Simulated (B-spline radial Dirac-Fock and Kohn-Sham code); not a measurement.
**Kohn-Sham estimates against Dirac-Fock for the levels of Rn⁸⁰⁺**

System: the Rn⁸⁰⁺ ion, 1s2 2s2 2p2.

The density-functional columns are spherical, spin-unpolarised Dirac-Kohn-Sham results without Breit or QED terms: −ε is minus the orbital energy of the initial state and ΔSCF the difference of two total energies. The reference in the last column comes from Dirac-Fock (average of configuration) total-energy differences with a finite nucleus, the Breit interaction including its frequency dependence, and self-energy and vacuum-polarisation corrections. All numbers are from a radial finite-basis atomic code, in eV; a selection of levels is shown. The Kohn-Sham columns are given as differences from the reference. For the 1s level of heavy atoms much of the gap between ΔSCF and the reference is the Breit and QED part, -518.4 eV here; for other levels the error of the functional can be larger.

```tsv
level	LDA −ε − DF	LDA ΔSCF − DF	Dirac-Fock
1s	-232.8	+538.5	108456.9
2s	-119.3	+71.2	26710.7
2p	-175.6	+35.8	24421.5
```

Values without a named source are computed, but for edge energies of neutral atoms, which are taken from tables.
